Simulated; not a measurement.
Reaction (ligand exchange at the Si–O bond): `C[SiH2]O[SiH2]Cl` + `BN[SiH2][SiH3]` → `BN([SiH2][SiH3])[SiH2]Cl` + `C[SiH2]O`

Computed with an electronic-structure code on PBE0-D4/def2-TZVP structures; ΔE is electronic, products minus reactants. CCSD(T)/CBS adds triple-zeta CCSD(T) − MP2 to the extrapolated MP2 energy (def2 sets, frozen cores). This one scheme is used for every species. Functionals use def2-TZVPP. B3LYP here is the variant with VWN-RPA as its local correlation; programs differ in this. Each species was taken in one conformer, which may not be the lowest.

`C[SiH2]O[SiH2]Cl`:

Cartesian coordinates in Å:
```
C -0.621 1.819 -0.071
Si -0.611 0.213 -1.001
O -0.294 -1.044 0.020
Si 0.861 -1.832 0.829
Cl 2.119 -0.494 1.760
H 0.354 2.011 0.383
H -0.853 2.646 -0.748
H -1.372 1.807 0.722
H 0.423 0.231 -2.071
H -1.936 -0.064 -1.611
H 0.234 -2.659 1.879
H 1.698 -2.634 -0.090
```

`BN[SiH2][SiH3]`:

```xyz
12

B     0.238   -1.326   -1.940
N    -0.411   -0.982   -0.750
Si    0.338   -0.434    0.735
Si   -0.264    1.780    1.212
H     1.434   -1.274   -1.984
H    -0.408   -1.664   -2.890
H    -1.421   -1.032   -0.754
H    -0.097   -1.304    1.864
H     1.805   -0.562    0.557
H     0.234    2.698    0.152
H    -1.748    1.898    1.277
H     0.300    2.202    2.523
```

`BN([SiH2][SiH3])[SiH2]Cl`:

Cartesian coordinates in Å:
```
B 1.758 -0.819 -0.334
N 0.505 -0.717 0.308
Si -0.033 0.874 0.865
Si -0.691 2.211 -0.939
Si -0.515 -2.106 0.508
Cl -2.264 -1.820 -0.536
H 2.436 0.164 -0.453
H 2.138 -1.877 -0.750
H -1.182 0.642 1.784
H 1.069 1.508 1.633
H -1.074 3.563 -0.449
H 0.437 2.346 -1.899
H -1.851 1.595 -1.635
H -0.900 -2.264 1.927
H 0.167 -3.299 -0.031
```

`C[SiH2]O`:

```xyz
9

C     0.369    0.400    1.039
Si   -0.064    0.114   -0.750
O    -0.361   -1.476   -1.085
H     0.603    1.455    1.208
H     1.241   -0.192    1.329
H    -0.460    0.134    1.699
H     1.072    0.485   -1.628
H    -1.250    0.950   -1.099
H    -1.150   -1.870   -0.712
```

```csv
level,ΔE (kJ/mol),difference from CCSD(T)/CBS
PBE-D4,63.4,-4.0
r2SCAN-D4,71.1,3.7
PBE0-D4,65.5,-1.9
B3LYP-D4,71.6,4.2
ωB97X-V,69.8,2.4
ωB97M-V,68.1,0.7
B2PLYP,75.7,8.3
PBE,69.3,1.9
r2SCAN,72.7,5.3
PBE0,70.8,3.4
B3LYP,81.3,13.9
HF/def2-TZVPP,89.7,22.3
MP2/def2-TZVPP,64.7,-2.7
SCS-MP2/def2-TZVPP,69.7,2.3
CCSD/def2-TZVPP,71.0,3.6
CCSD(T)/def2-TZVPP,67.3,-0.1
HF/def2-QZVPP,90.8,23.4
MP2/def2-QZVPP,65.1,-2.3
SCS-MP2/def2-QZVPP,70.2,2.8
HF/CBS(def2),90.9,23.5
MP2/CBS(def2),64.8,-2.6
CCSD/CBS(def2),71.0,3.6
CCSD(T)/CBS,67.4,0
```

Largest T1 diagnostic among the species: 0.013.

The D4 term adds −9.7 kJ/mol with B3LYP and −5.4 kJ/mol with PBE0; it sums over pairs of atoms, weighted by their polarisabilities, and B3LYP, whose exchange is more repulsive, gets the larger term. In def2-TZVPP, CCSD(T) changes the Hartree–Fock value by −22.4 kJ/mol (the triples alone add −3.7 kJ/mol) and MP2 changes it by −25.0 kJ/mol.

CCSD(T)/CBS has its own doubt, a few kJ/mol and more with outer-core shells, so smaller differences from it don't rank the levels.

Wall times of runs on species here (9 to 15 atoms): PBE-D4/def2-TZVPP single point (4 runs), 2.1 to 5.5 s each on 2 to 4 threads, plus one NVIDIA H100 GPU for one of the runs; B3LYP-D4/def2-TZVPP single point (4 runs), 4.1 to 12 s each on 2 to 4 threads, plus one NVIDIA H100 GPU for one of the runs; wB97X-V/def2-TZVPP single point (4 runs), 7 to 18 s each on 2 to 4 threads, plus one NVIDIA H100 GPU for one of the runs; MP2/def2-QZVPP single point (3 runs), 9.5 to 46 s each on 2 to 4 threads, plus one NVIDIA H100 GPU for one of the runs; PBE0-D4/def2-TZVP relaxation (4 runs), 23 s to 3.2 min each on 2 to 4 threads, plus one NVIDIA H100 GPU for one of the runs; PBE0-D4/def2-TZVP vibrational analysis (3 runs), 2 to 5.6 min each on 2 to 4 threads. They ran on various AMD EPYC and Arm Neoverse processors (where recorded). Some hosts and some GPUs were shared with other jobs. The program was a development build.
